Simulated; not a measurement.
Relaxation of WF4(OH) (start shape: pentagonal planar). Method: PBE0/def2-TZVP with def2 ECPs, unrestricted.

Input:
```yaml
crystal:
  periodic: [false, false, false]
  atoms:
    - { symbol: W, position_ang: [-0.3621, -0.0113, -0.0101] }
    - { symbol: F, position_ang: [0.2086, -1.7674, -0.0101] }
    - { symbol: F, position_ang: [-1.9412, -1.1586, -0.0101] }
    - { symbol: F, position_ang: [-1.9362, 1.1324, -0.0101] }
    - { symbol: F, position_ang: [0.2042, 1.7313, -0.0101] }
    - { symbol: O, position_ang: [1.4328, -0.0113, -0.0101] }
    - { symbol: H, position_ang: [2.394, 0.0849, 0.0603] }
basis:
  gaussian: { orbitals: def2-TZVP }
hamiltonian:
  xc: pbe0
magnetization:
  spin_polarized: true
  initial_magnetization: 1
relax:
  f_tol: 0.004
  max_steps: 150
  escape_saddle: false
```

Output:

```
[...]
these checks for a lower state are left out or cut short: starts, cluster_reference, orbital_swaps, neighbouring_geometries, increment
integrals: 0.12 GiB planned
1219 factors; their error is unknown
mean field: 1.41 GiB planned
mean field -14755.08030434 eV, -542.2391998318 hartree, gradient 6.3e-5 eV, S^2 0.752205; 0 other end points of the search recorded, 0 dependent functions left out
the calculation of the forces begins
reference -14755.08033521 eV, -542.2392009665 hartree; 30, 29 occupied and 171, 172 virtual orbitals, 1219 factors
relax step   9: F+E_penalty+E_count = -14755.08030434 eV  Δ(F+E_penalty+E_count) = -4.562e-1 eV  max|allowed force component| = 6.755e-1 eV/Å  Δτ_max = 0.1983 Å  (48 SCF iters, accepted)
these checks for a lower state are left out or cut short: starts, cluster_reference, orbital_swaps, neighbouring_geometries, increment
integrals: 0.12 GiB planned
1219 factors; their error is unknown
mean field: 1.41 GiB planned
mean field evaluation 96: about -14755.3968 eV, gradient 2.5e-5 eV
mean field -14755.39684146 eV, -542.2508323564 hartree, gradient 4.1e-5 eV, S^2 0.752430; 0 other end points of the search recorded, 0 dependent functions left out
the calculation of the forces begins
reference -14755.39687218 eV, -542.2508334854 hartree; 30, 29 occupied and 171, 172 virtual orbitals, 1219 factors
relax step  10: F+E_penalty+E_count = -14755.39684146 eV  Δ(F+E_penalty+E_count) = -3.165e-1 eV  max|allowed force component| = 9.910e-1 eV/Å  Δτ_max = 0.1951 Å  (56 SCF iters, accepted)
these checks for a lower state are left out or cut short: starts, cluster_reference, orbital_swaps, neighbouring_geometries, increment
integrals: 0.12 GiB planned
1219 factors; their error is unknown
mean field: 1.41 GiB planned
mean field -14755.55765434 eV, -542.2567421207 hartree, gradient 1.3e-5 eV, S^2 0.752664; 0 other end points of the search recorded, 0 dependent functions left out
the calculation of the forces begins
reference -14755.55768422 eV, -542.2567432190 hartree; 30, 29 occupied and 171, 172 virtual orbitals, 1219 factors
relax step  11: F+E_penalty+E_count = -14755.55765434 eV  Δ(F+E_penalty+E_count) = -1.608e-1 eV  max|allowed force component| = 9.129e-1 eV/Å  Δτ_max = 0.1903 Å  (55 SCF iters, accepted)
these checks for a lower state are left out or cut short: starts, cluster_reference, orbital_swaps, neighbouring_geometries, increment
integrals: 0.12 GiB planned
1219 factors; their error is unknown
mean field: 1.40 GiB planned
mean field -14755.65109033 eV, -542.2601758303 hartree, gradient 1.2e-5 eV, S^2 0.752856; 0 other end points of the search recorded, 0 dependent functions left out
the calculation of the forces begins
reference -14755.65111990 eV, -542.2601769169 hartree; 30, 29 occupied and 171, 172 virtual orbitals, 1219 factors
relax step  12: F+E_penalty+E_count = -14755.65109033 eV  Δ(F+E_penalty+E_count) = -9.344e-2 eV  max|allowed force component| = 1.091e0 eV/Å  Δτ_max = 0.1949 Å  (56 SCF iters, accepted)
these checks for a lower state are left out or cut short: starts, cluster_reference, orbital_swaps, neighbouring_geometries, increment
integrals: 0.12 GiB planned
1219 factors; their error is unknown
mean field: 1.41 GiB planned
mean field evaluation 128: about -14755.6983 eV, gradient 9.8e-6 eV
mean field -14755.69834903 eV, -542.2619125551 hartree, gradient 9.8e-6 eV, S^2 0.752701; 0 other end points of the search recorded, 0 dependent functions left out
the calculation of the forces begins
reference -14755.69837878 eV, -542.2619136484 hartree; 30, 29 occupied and 171, 172 virtual orbitals, 1219 factors
relax step  13: F+E_penalty+E_count = -14755.69834903 eV  Δ(F+E_penalty+E_count) = -4.726e-2 eV  max|allowed force component| = 2.575e-1 eV/Å  Δτ_max = 0.1997 Å  (55 SCF iters, accepted)
these checks for a lower state are left out or cut short: starts, cluster_reference, orbital_swaps, neighbouring_geometries, increment
integrals: 0.12 GiB planned
1219 factors; their error is unknown
mean field: 1.41 GiB planned
mean field -14755.70757039 eV, -542.2622514339 hartree, gradient 3.1e-5 eV, S^2 0.752741; 0 other end points of the search recorded, 0 dependent functions left out
the calculation of the forces begins
reference -14755.70760006 eV, -542.2622525242 hartree; 30, 29 occupied and 171, 172 virtual orbitals, 1219 factors
relax step  14: F+E_penalty+E_count = -14755.70757039 eV  Δ(F+E_penalty+E_count) = -9.221e-3 eV  max|allowed force component| = 9.056e-2 eV/Å  Δτ_max = 0.0816 Å  (51 SCF iters, accepted)
these checks for a lower state are left out or cut short: starts, cluster_reference, orbital_swaps, neighbouring_geometries, increment
integrals: 0.12 GiB planned
1219 factors; their error is unknown
mean field: 1.41 GiB planned
mean field -14755.70873336 eV, -542.2622941725 hartree, gradient 2.5e-5 eV, S^2 0.752713; 0 other end points of the search recorded, 0 dependent functions left out
the calculation of the forces begins
reference -14755.70876304 eV, -542.2622952632 hartree; 30, 29 occupied and 171, 172 virtual orbitals, 1219 factors
relax step  15: F+E_penalty+E_count = -14755.70873336 eV  Δ(F+E_penalty+E_count) = -1.163e-3 eV  max|allowed force component| = 6.519e-2 eV/Å  Δτ_max = 0.0216 Å  (49 SCF iters, accepted)
these checks for a lower state are left out or cut short: starts, cluster_reference, orbital_swaps, neighbouring_geometries, increment
integrals: 0.12 GiB planned
1219 factors; their error is unknown
mean field: 1.41 GiB planned
mean field -14755.70911888 eV, -542.2623083401 hartree, gradient 1.8e-5 eV, S^2 0.752711; 0 other end points of the search recorded, 0 dependent functions left out
the calculation of the forces begins
reference -14755.70914856 eV, -542.2623094307 hartree; 30, 29 occupied and 171, 172 virtual orbitals, 1219 factors
relax step  16: F+E_penalty+E_count = -14755.70911888 eV  Δ(F+E_penalty+E_count) = -3.855e-4 eV  max|allowed force component| = 1.358e-2 eV/Å  Δτ_max = 0.0064 Å  (52 SCF iters, accepted)
these checks for a lower state are left out or cut short: starts, cluster_reference, orbital_swaps, neighbouring_geometries, increment
integrals: 0.12 GiB planned
1219 factors; their error is unknown
mean field: 1.41 GiB planned
mean field evaluation 160: about -14755.7091 eV, gradient 1.9e-1 eV
mean field -14755.70914009 eV, -542.2623091195 hartree, gradient 2.5e-5 eV, S^2 0.752714; 0 other end points of the search recorded, 0 dependent functions left out
the calculation of the forces begins
reference -14755.70916976 eV, -542.2623102098 hartree; 30, 29 occupied and 171, 172 virtual orbitals, 1219 factors
relax step  17: F+E_penalty+E_count = -14755.70914009 eV  Δ(F+E_penalty+E_count) = -2.121e-5 eV  max|allowed force component| = 4.251e-3 eV/Å  Δτ_max = 0.0020 Å  (51 SCF iters, accepted)
these checks for a lower state are left out or cut short: starts, cluster_reference, orbital_swaps, neighbouring_geometries, increment
integrals: 0.12 GiB planned
1219 factors; their error is unknown
mean field: 1.41 GiB planned
mean field -14755.70914304 eV, -542.2623092278 hartree, gradient 1.9e-5 eV, S^2 0.752714; 0 other end points of the search recorded, 0 dependent functions left out
the calculation of the forces begins
reference -14755.70917270 eV, -542.2623103180 hartree; 30, 29 occupied and 171, 172 virtual orbitals, 1219 factors
relax step  18: F+E_penalty+E_count = -14755.70914304 eV  Δ(F+E_penalty+E_count) = -2.947e-6 eV  max|allowed force component| = 3.000e-3 eV/Å  Δτ_max = 0.0010 Å  (51 SCF iters, accepted)
integrals: 0.12 GiB planned
1219 factors; their error is unknown
mean field: 1.41 GiB planned
mean field evaluation 192: about -14755.7091 eV, gradient 6.0e-4 eV
mean field -14755.70914304 eV, -542.2623092278 hartree, gradient 1.9e-5 eV, S^2 0.752715; 3 other end points of the search recorded, 0 dependent functions left out
the calculation of the forces begins
reference -14755.70917270 eV, -542.2623103180 hartree; 30, 29 occupied and 171, 172 virtual orbitals, 1219 factors
Total energy: -14755.70917270 eV, -542.2623103180 hartree
Atom 0 at    -0.374814    -0.101774    -0.140234 Å, force    -0.000053    -0.000773     0.003001 eV/Å
Atom 1 at    -0.225453    -1.334673    -1.483666 Å, force    -0.000377    -0.000199    -0.000281 eV/Å
Atom 2 at    -1.346595    -1.350938     0.877605 Å, force     0.000173     0.000800    -0.001414 eV/Å
Atom 3 at    -1.585184     1.191154     0.318634 Å, force    -0.000506    -0.000005    -0.000418 eV/Å
Atom 4 at     0.592124     1.162490    -1.182121 Å, force    -0.000100     0.000350    -0.001161 eV/Å
Atom 5 at     1.118813    -0.081311     0.957982 Å, force     0.001178    -0.000199    -0.000409 eV/Å
Atom 6 at     1.821209     0.515052     0.651501 Å, force    -0.000315     0.000027     0.000682 eV/Å
Dipole moment:     0.239515     0.139116    -0.014841 e Å
```

Vibrations at the relaxed geometry, end of the output:

```
the calculation of the forces begins
reference -14755.70916413 eV, -542.2623100027 hartree; 30, 29 occupied and 171, 172 virtual orbitals, 1219 factors
Total energy: -14755.70918557 eV, -542.2623107908 hartree
Atom 0 at    -0.374814    -0.101774    -0.140235 Å, force     0.000070    -0.000896     0.003676 eV/Å
Atom 1 at    -0.225453    -1.334673    -1.483666 Å, force    -0.000401    -0.000170    -0.000375 eV/Å
Atom 2 at    -1.346595    -1.350938     0.877605 Å, force    -0.000047     0.000758    -0.001660 eV/Å
Atom 3 at    -1.585184     1.191154     0.318634 Å, force    -0.000365    -0.000048    -0.000501 eV/Å
Atom 4 at     0.592124     1.162490    -1.182121 Å, force    -0.000102     0.000390    -0.001332 eV/Å
Atom 5 at     1.118813    -0.081311     0.957982 Å, force     0.001368    -0.000084    -0.000329 eV/Å
Atom 6 at     1.821209     0.515052     0.651501 Å, force    -0.000523     0.000050     0.000520 eV/Å
Dipole moment:     0.239516     0.139115    -0.014838 e Å
Vibrations: 126.07 131.80 185.15 190.31 239.38 254.73 267.03 630.72 631.03 658.73 706.79 727.72 770.29 917.49 3714.03 cm⁻¹, zero-point energy 0.629299 eV
```

Outcome: the intended bonds are there, in a shape that is distorted trigonal bipyramidal, trans F/F; minimum. Spin–orbit coupling is left out, which matters for heavy atoms. The multiplicity was held at 2; other spin states were not compared, and one may lie lower. <S²> = 0.75. Bonds are judged by distance (1.2 times the sum of covalent radii, 1.32 for bridging hydrogen, 1.5 where pieces are held stiffly; atoms across a flat four-ring of two O, N, S or halogen bridges, and doubly bridged s-block atoms, are not joined).
